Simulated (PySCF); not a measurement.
# Computed NMR parameters against published values

Mapped SMILES: `[CH3:1][C:2]([CH3:3])([CH3:4])[P:5]([C:6]([CH3:7])([CH3:8])[CH3:9])[C:10]([CH3:11])([CH3:12])[CH3:13]` (H(Xn): hydrogen on atom n).

What is known from experiment: δ ³¹P P5 62.0 ppm (measured; E. Pretsch, P. Bühlmann, M. Badertscher, Structure Determination of Organic Compounds, 4th ed., Springer 2009).
δ ³¹P P5 63.0 ppm (measured; NMR Tables: representative 31P chemical shifts referenced to 85 % H3PO4 (instrument maker's almanac)).

Computed data (PySCF): coordinates at the PBE0-D3(BJ)/def2-SVP level, σ from GIAO-HF/pcSseg-1. No solvent model, non-relativistic Hamiltonian, fast rotation and ring inversion assumed for equivalent nuclei, a single conformation.

(1) What does the calculation give, and how does it compare?

(2) How far are the unscaled ³¹P shifts from the references?

Results:

(1) 
Reference values: measured (E. Pretsch, P. Bühlmann, M. Badertscher, Structure Determination of Organic Compounds, 4th ed., Springer 2009).
```tsv
atoms	quantity	reference	computed
P5	δ ³¹P vs 85 % H3PO4	62.0	34.4
```

Reference values: measured (NMR Tables: representative 31P chemical shifts referenced to 85 % H3PO4 (instrument maker's almanac)).
```json
{"atoms": "P5", "quantity": "δ ³¹P vs 85 % H3PO4", "reference": "63.0", "computed": "34.4"}
```

Computed shifts are σ(ref) − σ with the named reference compound (TMS for H and C) calculated as an isolated molecule at the same level.

(2) Mean signed difference -28.10 ppm, mean absolute 28.10 ppm over 2 comparisons; the largest is -28.6 ppm at P5 (phosphorus bonded to 3 C).

Run time: the HF/pcSseg-1 NMR shielding run behind this (40 atoms in its input) took 1.9 min (wall time) on one thread of Arm Neoverse V1, with a peak memory of 2.3 GiB. The host was shared, so the time is rough.
